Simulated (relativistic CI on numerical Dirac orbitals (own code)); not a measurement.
**Sensitivity of the levels of Cf XXIV to α and to the nuclear radius**

Calculated at this level of theory: Dirac-Coulomb-Breit CI, KLI orbitals optimised for each configuration, derivatives by finite differences, unscaled Slater integrals, QED left out (own radial code, finite nucleus).

CI space (outside the closed core [Kr] 4d10 4f14): 5s²5p⁶5d⁷, 5s²5p⁶5d⁶5f, 5s²5p⁵5d⁸, 5s²5p⁶5d⁶6s, 5s²5p⁴5d⁹, 5s5p⁶5d⁸, 5s²5p⁶5d⁵6s², 5s²5p⁶5d⁶6d. Levels of other configurations are missing.

With x = (α/α₀)² − 1 an excitation energy changes as ω = ω₀ + qx; K = 2q/ω₀ is the relative enhancement. Terms are leading LS components, so labels can repeat. The field-shift factor is F = δν/δ⟨r²⟩ for the transition from the lowest level.

Lowest level 5s²5p⁶5d⁷ ⁴F9/2.

| Level | ω₀ (cm⁻¹) | q (cm⁻¹) | K | F (GHz/fm²) |
| --- | --- | --- | --- | --- |
| 5s²5p⁶5d⁷ ²P3/2 | 22569 | -7.737 | -0.000686 | -0.613 |
| 5s²5p⁶5d⁷ ²D5/2 | 36583 | 4006 | 0.219 | 2.4 |
| 5s²5p⁶5d⁷ ⁴F7/2 | 114323 | 123100 | 2.15 | 19.6 |
| 5s²5p⁶5d⁷ ²H9/2 | 131379 | 120200 | 1.83 | 19.6 |
| 5s²5p⁶5d⁷ ⁴P3/2 | 132460 | 123200 | 1.86 | 21.3 |
| 5s²5p⁶5d⁷ ⁴P5/2 | 137136 | 125200 | 1.83 | 21.7 |
| 5s²5p⁶5d⁷ ⁴P1/2 | 140014 | 122700 | 1.75 | 18.7 |
| 5s²5p⁶5d⁷ ²H11/2 | 150522 | 121000 | 1.61 | 20.7 |
| 5s²5p⁶5d⁷ ²F7/2 | 160352 | 124700 | 1.56 | 21.9 |
| 5s²5p⁶5d⁷ ²F5/2 | 168796 | 118700 | 1.41 | 22.4 |
| 5s²5p⁶5d⁷ ²D3/2 | 203173 | 124000 | 1.22 | 25 |
| 5s²5p⁶5d⁷ ⁴F5/2 | 245114 | 243400 | 1.99 | 39.3 |
| 5s²5p⁶5d⁷ ⁴P3/2 | 251831 | 244800 | 1.94 | 38.8 |
| 5s²5p⁶5d⁷ ²P1/2 | 263394 | 246600 | 1.87 | 38 |
| 5s²5p⁶5d⁷ ²H9/2 | 266945 | 244200 | 1.83 | 40.5 |
| 5s²5p⁶5d⁷ ²F7/2 | 272017 | 241000 | 1.77 | 40.1 |
| 5s²5p⁶5d⁷ ²D5/2 | 319920 | 244200 | 1.53 | 42.7 |
| 5s²5p⁶5d⁷ ²D3/2 | 388847 | 367600 | 1.89 | 58.4 |
| 5s²5p⁵5d⁸ ⁴G°11/2 | 1062449 | 168700 | 0.318 | 83.2 |
| 5s²5p⁵5d⁸ ⁴F°9/2 | 1071245 | 140800 | 0.263 | 83.1 |
| 5s²5p⁵5d⁸ ²D°5/2 | 1072076 | 159000 | 0.297 | 83.3 |
| 5s²5p⁵5d⁸ ²P°1/2 | 1081702 | 139900 | 0.259 | 83 |
| 5s²5p⁵5d⁸ ²F°7/2 | 1085370 | 163300 | 0.301 | 83.4 |

At this charge energies of transitions that change n are usually good to better than 1 %, and those within a shell (Δn = 0) to a few per cent. Terms inside the open d or f shell come out 10 to 20 % too wide with unscaled integrals.
